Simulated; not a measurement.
Reactions of `[CH3][In]([SiH3])[Cl]`.

Isolated molecules relaxed with PBE0-D4/def2-TZVP; ΔE leaves out vibrations. CCSD(T)/CBS adds triple-zeta CCSD(T) − MP2 to the extrapolated MP2 energy (def2 sets, frozen cores). This one scheme is used for every species. DFT in def2-TZVPP. def2 core potentials past Kr. For As, In, Sn outer-core shells are correlated without core-valence functions, which leaves a few kJ/mol of doubt a bond. Scalar relativity is left out up to krypton. One conformer a species, not always the lowest.

```csv
reaction,PBE-D4 (eV),PBE0-D4 (eV),B2PLYP (eV),ωB97M-V (eV)
`[CH3][In]([SiH3])[Cl]` + `C[SiH2]BO` → `C[SiH2]BO[SiH3]` + `[CH3][InH][Cl]`,-0.23,-0.31,-0.48,-0.47
`[CH3][In]([SiH3])[Cl]` + NH₃ → `[CH3][In]([NH2])[Cl]` + SiH₄,0.34,0.34,0.18,0.22
`[CH3][In]([SiH3])[Cl]` + `[OH][Al]([F])[SH]` → `[F][Al]([SiH3])[SH]` + `[CH3][In]([OH])[Cl]`,1.22,1.31,1.35,1.39
`[CH3][In]([SiH3])[Cl]` + `C[O][Al]([OH])[OH]` → `C[O][In]([CH3])[Cl]` + `[OH][Al]([OH])[SiH3]`,1.15,1.27,1.31,1.34
`[CH3][In]([SiH3])[Cl]` + `C=C[CH2][Al]([F])[F]` → `[CH3][In]([F])[SiH3]` + `C=C[CH2][Al]([F])[Cl]`,0.68,0.74,0.78,0.75
`[CH3][In]([SiH3])[Cl]` + `[CH3][SnH2][Cl]` → `[SiH3][CH2][SnH2][Cl]` + `[CH3][InH][Cl]`,0.44,0.40,0.38,0.31
`[CH3][In]([SiH3])[Cl]` + `O=CBF` → `[CH3][InH][Cl]` + `O=CB(F)[SiH3]`,0.56,0.57,0.61,0.56
`[CH3][In]([SiH3])[Cl]` + H₂S → `[CH3][In]([SH])[Cl]` + SiH₄,-0.56,-0.59,-0.67,-0.64
`[CH3][In]([SiH3])[Cl]` + `[OH][AlH][CH2]F` → `F[CH2][AlH][O][SiH3]` + `[CH3][InH][Cl]`,-0.51,-0.60,-0.76,-0.76
`[CH3][In]([SiH3])[Cl]` + `CNC[AsH2]` → `C[NH][In]([CH3])[Cl]` + `[SiH3]C[AsH2]`,-0.33,-0.35,-0.48,-0.47
```

Problem. Give the CCSD(T)/CBS values in the same order. (Best estimate.)

Solution. The calculation gave: -0.44, 0.18, 1.31, 1.25, 0.78, 0.34, 0.60, -0.66, -0.73, -0.55 eV.

Largest T1 diagnostic: 0.015, for `O=CB(F)[SiH3]`.

Wall-clock times of runs on species here (3 to 14 atoms): PBE-D4/def2-TZVPP single point (27 runs), 0.2 to 11 s each on 2 to 4 threads, plus one NVIDIA H100 GPU for one of the runs; PBE0-D4/def2-TZVP vibrational analysis (21 runs), 2.9 s to 3.7 min each on 2 to 4 threads. They ran on various AMD EPYC, Arm Neoverse and Intel Xeon processors (where recorded). Some hosts and some GPUs were shared with other jobs. The program was a development build.
